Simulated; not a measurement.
Program: an electronic-structure code.

The input (input.yaml):

```yaml
crystal:
  periodic: [false, false, false]
  atoms:
    - { symbol: O, position_ang: [-0.105543, -1.479697, 1.602263] }
    - { symbol: Si, position_ang: [0.116268, -1.453129, -0.054907] }
    - { symbol: "N", position_ang: [0.565164, 0.078882, -0.798861] }
    - { symbol: C, position_ang: [1.294933, 1.187994, -0.04584] }
    - { symbol: C, position_ang: [0.06767, 1.428202, -0.331105] }
    - { symbol: S, position_ang: [-1.416758, 2.291525, -0.219939] }
    - { symbol: H, position_ang: [-0.919916, -1.072939, 1.929669] }
    - { symbol: H, position_ang: [-1.115779, -1.886778, -0.771456] }
    - { symbol: H, position_ang: [1.240122, -2.381475, -0.306606] }
    - { symbol: H, position_ang: [2.245125, 1.340027, 0.435221] }
    - { symbol: H, position_ang: [-1.906086, 1.890288, -1.417938] }
basis:
  gaussian: { orbitals: "6-31G*" }
hamiltonian:
  xc: b3lyp
neb:
  order_check: false
  images: 5
  f_tol: 0.03
  max_iterations: 8
  initial_path: linear
  final_atoms:
    - { symbol: H, position_ang: [-0.57238595, 2.05393148, -1.92118179] }
    - { symbol: H, position_ang: [0.27323607, 1.10311932, 0.91914679] }
    - { symbol: H, position_ang: [1.32530397, -2.31827024, -0.73406609] }
    - { symbol: H, position_ang: [-1.06234998, -2.50850189, -0.19218214] }
    - { symbol: H, position_ang: [-0.07614745, -1.65221337, 2.26402782] }
    - { symbol: S, position_ang: [-0.21236116, 3.69695945, -0.21381635] }
    - { symbol: C, position_ang: [-0.29930684, 2.20891786, -0.87431713] }
    - { symbol: C, position_ang: [-0.0190006, 0.96519021, -0.13304756] }
    - { symbol: "N", position_ang: [-0.11738012, -0.16656735, -0.7143902] }
    - { symbol: Si, position_ang: [0.18982765, -1.73346125, 0.00834454] }
    - { symbol: O, position_ang: [0.6357644, -1.70620423, 1.61198312] }
```

Command:

```bash
$ dft run input.yaml --threads 2 --pin off --max-ram 3072MiB --backend cpu --events-out ev --progress --plain --runs-dir out
```

Task: What does the program answer?

Result: The program refused the input.

```
Error: 10 input errors — fix all and re-run
  1. invalid value for `neb.final_atoms`: atom 0 is H but atom 0 of crystal.atoms is O — the final endpoint must list the same atoms in the same order
  2. invalid value for `neb.final_atoms`: atom 1 is H but atom 1 of crystal.atoms is Si — the final endpoint must list the same atoms in the same order
  3. invalid value for `neb.final_atoms`: atom 2 is H but atom 2 of crystal.atoms is N — the final endpoint must list the same atoms in the same order
  4. invalid value for `neb.final_atoms`: atom 3 is H but atom 3 of crystal.atoms is C — the final endpoint must list the same atoms in the same order
  5. invalid value for `neb.final_atoms`: atom 4 is H but atom 4 of crystal.atoms is C — the final endpoint must list the same atoms in the same order
  6. invalid value for `neb.final_atoms`: atom 6 is C but atom 6 of crystal.atoms is H — the final endpoint must list the same atoms in the same order
  7. invalid value for `neb.final_atoms`: atom 7 is C but atom 7 of crystal.atoms is H — the final endpoint must list the same atoms in the same order
  8. invalid value for `neb.final_atoms`: atom 8 is N but atom 8 of crystal.atoms is H — the final endpoint must list the same atoms in the same order
  9. invalid value for `neb.final_atoms`: atom 9 is Si but atom 9 of crystal.atoms is H — the final endpoint must list the same atoms in the same order
 10. invalid value for `neb.final_atoms`: atom 10 is O but atom 10 of crystal.atoms is H — the final endpoint must list the same atoms in the same order
```

The B3LYP/6-31G* path search behind this (11 atoms in its input) lasted 0.03 s of wall time on 2 threads of AMD EPYC 9R14 (Zen 4), with a peak memory of 0.05 GiB. The host was shared, so the time is rough. The program was a development build.
